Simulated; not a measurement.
Reactions of CH₆OSiTe, SMILES `O[SiH2]C[TeH]`.

Gas-phase electronic energies from the program, PBE0-D4/def2-TZVP geometries. CCSD(T)/CBS adds triple-zeta CCSD(T) − MP2 to the extrapolated MP2 energy (def2 sets, frozen cores). This one scheme is used for every species. def2 core potentials past Kr. For As, Ga, Te outer-core shells are correlated without core-valence functions, which leaves a few kJ/mol of doubt a bond. Scalar relativity is left out up to krypton. Each species was taken in one conformer, which may not be the lowest.

(1) Order these by ΔE at CCSD(T)/CBS, lowest first. (Estimate.)
A. `O[SiH2]C[TeH]` + `N[AsH2]` → `N[AsH][TeH]` + `C[SiH2]O`
B. `O[SiH2]C[TeH]` + H–F → `FC[TeH]` + `O[SiH3]`
C. `O[SiH2]C[TeH]` + `CF` → `FC[TeH]` + `C[SiH2]O`
D. `O[SiH2]C[TeH]` + H₂S → `SC[TeH]` + `O[SiH3]`
E. `O[SiH2]C[TeH]` + `C1[O][AlH][SiH2]1` → `[TeH]C1[O][AlH][SiH2]1` + `C[SiH2]O`
F. `O[SiH2]C[TeH]` + `[CH3][GaH][CH3]` → `[CH3][Ga]([CH3])[TeH]` + `C[SiH2]O`

Largest T1 diagnostic: 0.016, for `C1[O][AlH][SiH2]1`.

Results:

(1) F (-1.63 eV), A (-0.93 eV), E (-0.05 eV), C (+0.17 eV), D (+0.77 eV), B (+1.26 eV).

Wall-clock times of runs on species here (2 to 11 atoms): PBE0-D4/def2-TZVP relaxation (14 runs), 0.6 to 77 s each; PBE0-D4/def2-TZVP vibrational analysis (12 runs), 1.2 s to 2.9 min each. They ran on 2 to 4 threads of various Arm Neoverse and Intel Xeon processors (where recorded). Some hosts were shared with other jobs. The program was a development build.
